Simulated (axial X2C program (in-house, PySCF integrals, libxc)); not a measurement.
The numbers below are computed, except where a source is named.
**DsH⁺: input and output**

Program: an in-house all-electron X2C program for linear molecules (integrals from PySCF).

The run was started with this input:
```json
{"zs": [110, 1], "q": 1, "bas": ["dyall-cv3z", "dyall-v3z"], "levels": ["PBE0", "HF", "PBE"], "cc": true, "r0": 1.6, "thr": -2.0, "nmax": 90, "npts": 10, "nst": 2, "ntry": 6}
```
```bash
python so2c_b.py task.json out
```

Keys: zs atomic numbers; q charge; bas basis sets; levels methods; cc coupled cluster on or off; r0 starting distance in Å; thr threshold in hartree for freezing inner shells (an s shell follows its p shell); nmax most natural virtual spinors; npts points on the curve; nst determinants followed; ntry starts of the search. HF also brings MP2.

Output of the HF step, with spin–orbit coupling, at R = 1.582 Å for the state Ω = 4. It starts from PBE0 orbitals of this distance.

```
two-component X2C + atomic mean field  HF
basis functions 238  fitting functions 1036  grid points 5063
iter        total energy     max residual
   1     -44956.013564304     2.23e+00
   2     -44956.060628494     1.86e-02
   3     -44956.061566152     3.04e-03
   4     -44956.061777212     2.90e-03
   5     -44956.061864714     1.47e-03
   6     -44956.061944136     1.12e-03
   7     -44956.061985101     7.70e-04
   8     -44956.062010429     3.89e-04
   9     -44956.062017004     1.79e-04
  10     -44956.062018631     5.97e-05
  11     -44956.062018892     2.60e-05
  12     -44956.062018954     1.52e-05
  13     -44956.062018969     8.52e-06
  14     -44956.062018975     4.66e-06
  15     -44956.062018976     2.75e-06
converged
one-electron -60463.36501304  Coulomb 16209.02295706  exact exchange -680.13587149  xc functional 0.00000000  nuclear repulsion 36.79487560  atomic mean-field constant -58.37896710
correlated 10  virtual 248  natural virtual 90  E(MP2) -0.283872436  MP2 remainder -0.009492249
iter   CCSD correlation   residual
   1     -0.267553125   9.68e-02
   2     -0.274012989   3.99e-02
   3     -0.275461474   1.76e-02
   4     -0.275570984   5.81e-03
   5     -0.275650115   2.27e-03
   6     -0.275658277   9.31e-04
   7     -0.275660010   3.68e-04
   8     -0.275662058   1.64e-04
   9     -0.275660759   7.41e-05
  10     -0.275661030   3.25e-05
  11     -0.275661189   1.35e-05
  12     -0.275661310   4.93e-06
  13     -0.275661366   2.02e-06
  14     -0.275661353   9.71e-07
(T) -0.011181316  T1 0.0290  D1 0.0721  max T2 0.060
```
Energies are in hartree; totals compare only within one Hamiltonian and basis. T1 in the output is the amplitude norm over the root of the electron number; divide by √2 for the Lee–Taylor value. The determinant is spin-polarised beyond a pure state at some levels (its spin-free form has ⟨S²⟩ too high), which makes Re and μ there less reliable.

Time and hardware: the run behind this (2 atoms in its input) took 17 s of wall time on one thread of Arm Neoverse V1. The host was shared, so the time is rough.
